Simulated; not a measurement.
Results of a calculation; reference values are marked as such.
These are the eigenvalues of the occupied orbitals of an atom or ion with whole-number occupations (eV). Code: a radial shooting solver on a logarithmic mesh with Libxc functionals. Model: scalar-relativistic Kohn-Sham, LDA (Slater exchange, Perdew-Wang correlation), spin-polarised, spherical densities, point nucleus.

orbital  eigenvalue
1s up     -203766.2
1s down   -203766.1
2s up     -41899.81
2s down   -41899.79
2p up     -30721.47
2p down   -30721.45
3s up     -11274.70
3s down   -11274.68
3p up     -8309.191
3p down   -8309.167
3d up     -6643.274
3d down   -6643.252
4s up     -3254.746
4s down   -3254.716
4p up     -2299.486
4p down   -2299.452
4d up     -1666.671
4d down   -1666.636
4f up     -1087.637
4f down   -1087.604
5s up     -866.8715
5s down   -866.8200
5p up     -547.4919
5p down   -547.4332
5d up     -315.2714
5d down   -315.1979
6s up     -171.1365
6s down   -171.0046
5f up     -104.0925
5f down   -103.9980
6p up      -83.4567
6p down    -83.2324
6d up      -22.9584
6d down    -22.2838
7s up      -21.3722
7p up       -7.3275
7d up       -0.8027

Which element is it, and in what charge state? The configuration may be excited. Open shells, if any, are filled with parallel spins first.

Answer. Z = 114, flerovium, charge 0: Fl in [Rn] 5f14 6d10 7s1 7p2 7d1. The list shows which subshells hold electrons but not how many an open one holds; the 1s level, -7488.3 hartree, gives Z - s = 122.4 by -(Z - s)^2/2, which with screening and relativity narrows Z to a few neighbours, and the depths of the outer levels then fix element, charge and occupations together.

Time and hardware: the calculation behind this took 0.58 s of wall time on one thread of Arm Neoverse N1. The host was shared with other jobs.
